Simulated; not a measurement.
Ag V, configuration [Kr] 4d7. Method: scalar-relativistic Kohn-Sham, exchange-only PBE, spin-unpolarised, spherical densities, point nucleus; computed with a radial shooting solver on a logarithmic mesh with Libxc functionals.

Unscreened Slater integrals over Kohn-Sham orbitals (hartree). Empty in this configuration: 5s.

| integral | value |
|---|---|
| F0(4d,4d) | 0.75001 |
| F2(4d,4d) | 0.37918 |
| F4(4d,4d) | 0.25004 |
| F0(4d,4p) | 0.82237 |
| F2(4d,4p) | 0.41288 |
| G1(4d,4p) | 0.52216 |
| G3(4d,4p) | 0.32124 |
| F0(4d,4s) | 0.84751 |
| G2(4d,4s) | 0.38918 |
| F0(4d,3d) | 1.0070 |
| F2(4d,3d) | 0.20469 |
| F4(4d,3d) | 0.091182 |
| G0(4d,3d) | 0.065122 |
| G2(4d,3d) | 0.075552 |
| G4(4d,3d) | 0.057508 |
| F0(4d,5s) | 0.48776 |
| G2(4d,5s) | 0.078348 |
| F0(4p,4p) | 0.92061 |
| F2(4p,4p) | 0.48412 |
| F0(4p,4s) | 0.95654 |
| G1(4p,4s) | 0.65061 |
| F0(4p,3d) | 1.1907 |
| F2(4p,3d) | 0.28519 |
| G1(4p,3d) | 0.090662 |
| G3(4p,3d) | 0.088546 |
| F0(4p,5s) | 0.50347 |
| G1(4p,5s) | 0.039327 |
| F0(4s,4s) | 0.99768 |
| F0(4s,3d) | 1.2711 |
| G2(4s,3d) | 0.10405 |
| F0(4s,5s) | 0.50857 |
| G0(4s,5s) | 0.026509 |
| F0(3d,3d) | 2.6305 |
| F2(3d,3d) | 1.3094 |
| F4(3d,3d) | 0.83504 |
| F0(3d,5s) | 0.54763 |
| G2(3d,5s) | 0.014830 |
| F0(5s,5s) | 0.40767 |

Derived for the open shells (J is the average intra-shell exchange parameter used in DFT+U). 4d: Racah B = F2/49 - 5 F4/441 = 0.004903 hartree, C = 35 F4/441 = 0.01984 hartree, C/B = 4.05, F4/F2 = 0.659, J = (F2 + F4)/14 = 0.04494 hartree.

The run behind this took 0.14 s of wall time on one thread (processor not recorded).
